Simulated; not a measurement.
A barrier at the coupled-cluster level

Start structure (C2H8AlClO, singlet), relaxed at PBE0-D4/def2-TZVP:

```
atom    x (Å)    y (Å)    z (Å)
 Al1   0.2295  -0.2353   0.2741
  C2  -0.0204   1.6464   0.7553
  C3  -1.2394  -1.5080   0.1338
 Cl4   2.1147  -1.0999   0.9208
  H5   1.0499   0.8844  -1.8656
  O6   0.9291  -0.0364  -1.6064
  H7   0.9002   2.2336   0.6741
  H8  -0.3525   1.7354   1.7948
  H9  -0.7881   2.1352   0.1445
 H10  -0.9317  -2.4342  -0.3599
 H11  -1.6155  -1.7837   1.1242
 H12  -2.0847  -1.0960  -0.4268
 H13   1.8088  -0.4414  -1.5628
```

The step: C₂H₆AlCl ([CH3][Al]([CH3])[Cl]) + H₂O → CH₄AlClO ([CH3][Al]([OH])[Cl]) + CH₄; bonds formed: C2–H5; dative contacts that become bonds: Al1–O6; bonds broken: Al1–C2, H5–O6. Program: an electronic-structure code. Basis: def2-TZVPP and def2-QZVPP. Cores are frozen in the correlated methods. Extrapolation: Hartree–Fock as exp(−7.88 √X), correlation as X^−2.97. Energies below are by CCSD(T) at an estimated basis limit (MP2 extrapolated from triple and quadruple zeta, plus CCSD(T) − MP2 in triple zeta).

Problem. What are the electronic barrier and the energy of the step, from the start structure to the end structure? (Judge from chemistry; the value comes from the calculation.)

Solution. Computed: Barrier 20.08 kcal/mol; step energy -15.57 kcal/mol (downhill); reverse barrier, their difference, 35.64 kcal/mol. Barrier and step energy count from the start structure, the reverse barrier from the end structure.

The saddle point: One imaginary mode of 1240i cm⁻¹.
```json
{"pair": "Al1–O6", "start (Å)": "2.02", "saddle (Å)": "1.86", "end (Å)": "1.69"}
{"pair": "C2–H5", "start (Å)": "2.93", "saddle (Å)": "1.48", "end (Å)": "1.09"}
{"pair": "Al1–C2", "start (Å)": "1.96", "saddle (Å)": "2.11", "end (Å)": "3.06"}
{"pair": "H5–O6", "start (Å)": "0.96", "saddle (Å)": "1.20", "end (Å)": "2.70"}
```

Zero-point energy (harmonic, PBE0-D4): ZPE is 61.50 kcal/mol at the start and 59.09 kcal/mol at the saddle, so the barrier goes from 20.08 to 17.66 kcal/mol.

First-order rate constant out of the start structure at 898 K by transition-state theory, with harmonic vibrational free energies alone and no tunnelling: ΔA‡ = 21.51 kcal/mol, so k = (kB T/h) exp(−ΔA‡/kB T) ≈ 10^8 s⁻¹ (an order of magnitude at best: rotation, the number of equivalent paths and anharmonicity are left out).

T1 diagnostic: at most 0.010.

The step is the kind of ligand exchange by which a precursor binds to a hydroxyl group, or is hydrolysed, in atomic layer deposition of oxides.

Labels in which every atom is bracketed show which atoms are joined, not bond orders.

For scale, one of the runs: CCSD(T)/def2-TZVPP, 289 basis functions, launched by `dft run in.yaml --threads 8 --pin off --events-out ev --progress --plain --max-ram 19148MiB`. The run took 2.3 min on 8 CPU threads of an Arm Neoverse V1 (shared host), with 8.8 GiB of host memory at its peak.
